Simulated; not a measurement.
Program: an electronic-structure code.

Input:

```yaml
crystal:
  periodic: [false, false, false]
  atoms:
    - { symbol: W, position_ang: [0.0, 0.0, -0.257512] }
    - { symbol: F, position_ang: [0.0, 0.0, 1.564402] }
    - { symbol: F, position_ang: [1.821801, 0.0, -0.257191] }
    - { symbol: F, position_ang: [0.0, 1.821799, -0.257463] }
    - { symbol: F, position_ang: [-1.821801, 0.0, -0.257191] }
    - { symbol: F, position_ang: [0.0, -1.821799, -0.257463] }
    - { symbol: F, position_ang: [0.0, 0.0, -2.079275] }
    - { symbol: H, position_ang: [0.0, 0.0, 5.371693] }
magnetization:
  spin_polarized: true
  initial_magnetization: 1
basis:
  gaussian: { orbitals: def2-SVP }
hamiltonian:
  xc: hf
neb:
  order_check: false
  images: 7
  f_tol: 0.03
  max_iterations: 8
  final_atoms:
    - { symbol: W, position_ang: [0.00192736, -0.04738052, -0.0956944] }
    - { symbol: F, position_ang: [0.00862844, -0.35644428, 2.20455599] }
    - { symbol: F, position_ang: [1.88400816, -0.01448583, -0.07011554] }
    - { symbol: F, position_ang: [0.00638532, 1.62912273, 0.66651049] }
    - { symbol: F, position_ang: [-1.879939, -0.01606773, -0.03846859] }
    - { symbol: F, position_ang: [0.00480342, -1.85723807, 0.07835195] }
    - { symbol: F, position_ang: [-0.00965431, 0.26954544, -1.90217802] }
    - { symbol: H, position_ang: [-0.01615937, 0.39294827, 2.72703812] }
  initial_path: idpp
  relax_end_points: true
```

Run as:

```bash
$ dft run input.yaml --threads 4 --pin off --max-ram 5120MiB --backend cpu --events-out ev --progress --plain --runs-dir out
```

Task: What happens when this is run?

Result: The input was rejected before any iteration.

```
Error: invalid value for `basis.gaussian`: such a run doesn't read neb.relax_end_points; remove what it names
```

Cost: a run of the calculation behind this (8 atoms in its input) lasted 0.02 s of wall time on 4 threads of Arm Neoverse V2. The host was shared with other jobs. The program was a development build.
